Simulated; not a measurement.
Consider the formal exchange of groups at a C–B bond: `C=CB(C)N` + `[AlH2][S][SiH3]` → `C=C[SiH2][S][AlH2]` + `CBN`.

Gas-phase electronic energies from the program, PBE0-D4/def2-TZVP geometries. CBS: MP2 limit from def2 TZ/QZ plus the TZ coupled-cluster correction, frozen cores. Functionals use def2-TZVPP. B3LYP here is the variant with VWN-RPA as its local correlation; programs differ in this. One conformer a species, not always the lowest.

Q: Is it downhill or uphill in electronic energy at CCSD(T)/CBS, and by how much? (Estimate.)

A: Computed: Uphill: ΔE = +7.3 kJ/mol.

Q: What do these levels give: PBE-D4, r2SCAN-D4, B3LYP-D4, B2PLYP, r2SCAN, PBE0, B3LYP, CCSD/def2-TZVPP, CCSD(T)/def2-TZVPP, MP2/def2-QZVPP, SCS-MP2/def2-QZVPP, HF/CBS(def2)? (Estimate.)

A: Computed: PBE-D4 6.6, r2SCAN-D4 8.7, B3LYP-D4 6.6, B2PLYP 9.2, r2SCAN 9.4, PBE0 9.4, B3LYP 11.0, CCSD/def2-TZVPP 9.9, CCSD(T)/def2-TZVPP 8.8, MP2/def2-QZVPP 5.7, SCS-MP2/def2-QZVPP 7.2, HF/CBS(def2) 13.6 kJ/mol.

Largest T1 diagnostic among the species: 0.012.

In def2-TZVPP, CCSD(T) changes the Hartree–Fock value by −4.7 kJ/mol (the triples alone add −1.1 kJ/mol) and MP2 changes it by −7.0 kJ/mol. The D4 term adds −4.5 kJ/mol with B3LYP and −2.5 kJ/mol with PBE0; it sums over pairs of atoms, weighted by their polarisabilities, and B3LYP, whose exchange is more repulsive, gets the larger term.

Wall-clock times of runs on species here (8 to 13 atoms): PBE-D4/def2-TZVPP single point (4 runs), 1.9 to 3.4 s each; B3LYP-D4/def2-TZVPP single point (4 runs), 2.5 to 7 s each; PBE0-D4/def2-TZVP relaxation (4 runs), 11 to 72 s each; CCSD(T)/def2-TZVPP single point (4 runs), 20 s to 2.9 min each. They ran on 2 to 4 threads of Arm Neoverse V1 or Intel Xeon at 2.8 GHz (where recorded). Some hosts were shared, and the program was a development build.
